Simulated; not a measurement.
**Molecular dynamics of CH9GaOSi**

input.yaml

```yaml
crystal:
  periodic: [false, false, false]
  atoms:
    - { symbol: Ga, position_ang: [-1.439142, -0.276058, 0.092266] }
    - { symbol: Si, position_ang: [0.786397, -1.724917, 0.619562] }
    - { symbol: H, position_ang: [-1.680062, -0.488744, -1.436479] }
    - { symbol: H, position_ang: [-2.340337, -0.547938, 1.331647] }
    - { symbol: H, position_ang: [0.364729, 0.030611, 0.565584] }
    - { symbol: O, position_ang: [-0.2337, 1.217132, 0.414027] }
    - { symbol: C, position_ang: [0.279828, 1.955012, -0.663327] }
    - { symbol: H, position_ang: [1.286833, -1.96124, 2.007886] }
    - { symbol: H, position_ang: [-0.208614, -2.816192, 0.320783] }
    - { symbol: H, position_ang: [1.905897, -1.890476, -0.358868] }
    - { symbol: H, position_ang: [0.98693, 2.714276, -0.291993] }
    - { symbol: H, position_ang: [0.816577, 1.312982, -1.390305] }
    - { symbol: H, position_ang: [-0.525438, 2.475354, -1.210882] }
basis:
  gaussian: { orbitals: def2-SVP }
hamiltonian:
  xc: pbe0
  dispersion: d4
md:
  timestep: 0.5
  n_steps: 200
  ensemble: nve
  temperature: 100.0
  initial_velocities: maxwell_boltzmann
  seed: 8087
```

Command:

```bash
$ dft run input.yaml --threads 4 --pin off --max-ram 5120MiB --backend cpu --events-out ev --progress --plain --runs-dir out
```

It starts at the highest image of a converged band. Of that band: Neighbouring images differ by up to 1.3 eV, so the band resolves the path poorly. A vibrational analysis at the climbing image gives one clearly imaginary mode, 1269i cm⁻¹: a first-order saddle point.

Output, in part (step lines, the closing report, with atoms numbered from 0):

```
md step     0: t =     0.00 fs  T =   100.0 K  F+E_penalty+E_count = -63459.37489098 eV  E_kin = 0.142186 eV  conserved = -63459.23270499 eV  (26 SCF iters)
md step     1: t =     0.50 fs  T =    98.2 K  F+E_penalty+E_count = -63459.37230023 eV  E_kin = 0.139623 eV  conserved = -63459.23267691 eV  (25 SCF iters)
md step     2: t =     1.00 fs  T =    93.2 K  F+E_penalty+E_count = -63459.36506567 eV  E_kin = 0.132488 eV  conserved = -63459.23257812 eV  (25 SCF iters)
md step     3: t =     1.50 fs  T =    86.0 K  F+E_penalty+E_count = -63459.35476201 eV  E_kin = 0.122325 eV  conserved = -63459.23243663 eV  (25 SCF iters)
md step     4: t =     2.00 fs  T =    78.3 K  F+E_penalty+E_count = -63459.34360994 eV  E_kin = 0.111310 eV  conserved = -63459.23229999 eV  (25 SCF iters)
md step     5: t =     2.50 fs  T =    71.4 K  F+E_penalty+E_count = -63459.33373778 eV  E_kin = 0.101520 eV  conserved = -63459.23221731 eV  (25 SCF iters)
md step     6: t =     3.00 fs  T =    66.3 K  F+E_penalty+E_count = -63459.32643773 eV  E_kin = 0.094224 eV  conserved = -63459.23221365 eV  (25 SCF iters)
md step     7: t =     3.50 fs  T =    62.9 K  F+E_penalty+E_count = -63459.32178148 eV  E_kin = 0.089504 eV  conserved = -63459.23227779 eV  (25 SCF iters)
[... lines left out ...]
Total energy: -63459.74779709 eV, -2332.1027169811 hartree
Atom 0 at    -1.417288    -0.448374     0.152286 Å, force     1.417996     0.062354     0.293519 eV/Å
Atom 1 at     0.623289    -1.835570     0.560867 Å, force    -1.606707    -1.143833    -0.840085 eV/Å
Atom 2 at    -1.952969    -0.459565    -1.330047 Å, force     0.042535     0.153704     0.026448 eV/Å
Atom 3 at    -2.323405    -0.053706     1.378689 Å, force    -0.036603     0.031193    -0.043368 eV/Å
Atom 4 at    -0.977620     2.270280     0.552755 Å, force     2.317428    -1.569181    -0.281955 eV/Å
Atom 5 at    -0.159676     1.676621     0.349555 Å, force    -2.104773     1.838267    -0.439212 eV/Å
Atom 6 at     0.542458     2.348749    -0.733425 Å, force    -1.102208    -0.209068     0.458367 eV/Å
Atom 7 at     0.900276    -2.396668     1.934858 Å, force     0.335589     0.388258    -0.174627 eV/Å
Atom 8 at    -0.109538    -3.063100    -0.047030 Å, force    -0.073827     0.209730     0.411488 eV/Å
Atom 9 at     1.687288    -2.040062    -0.481102 Å, force     0.430267     0.609319     0.388231 eV/Å
Atom 10 at     1.385718     2.953491    -0.392926 Å, force     0.209955    -0.019123     0.393023 eV/Å
Atom 11 at     0.879371     1.629687    -1.472181 Å, force     0.269924    -0.572247    -0.075263 eV/Å
Atom 12 at    -0.154066     3.005675    -1.263256 Å, force    -0.099576     0.220627    -0.116565 eV/Å
Dipole moment:     0.004346     1.015358    -0.184224 e Å
```

The steps, from the saved trajectory:

```csv
time (fs),T (K),potential energy less start (eV),conserved less start (meV/atom)
0,100,0.000,0.00
3,66,0.048,0.04
6,48,0.074,0.03
9,62,0.055,0.05
12,171,-0.101,0.02
15,240,-0.199,0.03
18,372,-0.389,-0.12
21,355,-0.362,0.08
24,530,-0.614,-0.16
27,635,-0.763,-0.23
30,581,-0.682,0.11
33,733,-0.902,-0.16
36,814,-1.019,-0.25
39,710,-0.867,0.07
42,698,-0.851,-0.08
45,649,-0.783,-0.20
48,500,-0.568,0.06
51,461,-0.511,0.11
54,494,-0.562,-0.13
57,415,-0.448,-0.02
60,333,-0.329,0.21
63,379,-0.397,-0.03
66,428,-0.468,-0.10
69,422,-0.456,0.15
72,505,-0.576,0.02
75,624,-0.748,-0.18
78,589,-0.695,0.00
81,520,-0.597,0.07
84,601,-0.716,-0.23
87,547,-0.638,-0.11
90,465,-0.518,0.09
93,535,-0.622,-0.26
96,447,-0.496,-0.18
99,336,-0.334,0.10
```

All steps were run. The conserved energy stayed within 0.26 meV per atom of its start (net change 0.031 meV per atom), so the integration is sound. The kinetic energy rose, since the run started high on the potential surface and went downhill. It ends in pieces (CH4O + GaH5Si), so much of that is their flight and rotation, not heat. A run of 0.1 ps of so small a system gives no equilibrium averages. The orbitals stay closed-shell, which can raise the energy where a bond breaks towards radicals; this wasn't checked here.

Between its relaxed ends the band would form Si2–H5 and break Ga1–Si2, H5–O6. These pairs go: Si2–H5 1.81 → 4.41 Å, Ga1–Si2 2.71 → 2.50 Å, H5–O6 1.34 → 1.03 Å. In the last frame they stand as before the step (other bonds may differ from the relaxed reactants and products). Also parted: Ga1–H5 1.89 → 2.78 Å, Ga1–O6 1.95 → 2.48 Å. It ends as CH4O + GaH5Si by the count below, though a long contact still joins these pieces: Ga1–O6, 2.48 Å. Pairs count as bonded within 1.25 times the sum of covalent radii (0.12 Å more for H–H).

Last frame:

```xyz
13
Properties=species:S:1:pos:R:3
Ga -1.417 -0.448 0.152
Si 0.623 -1.836 0.561
H -1.953 -0.460 -1.330
H -2.323 -0.054 1.379
H -0.978 2.270 0.553
O -0.160 1.677 0.350
C 0.542 2.349 -0.733
H 0.900 -2.397 1.935
H -0.110 -3.063 -0.047
H 1.687 -2.040 -0.481
H 1.386 2.954 -0.393
H 0.879 1.630 -1.472
H -0.154 3.006 -1.263
```

Run time: 11 min on 4 threads of Arm Neoverse N1, with other jobs on the host, peak memory 0.32 GiB.
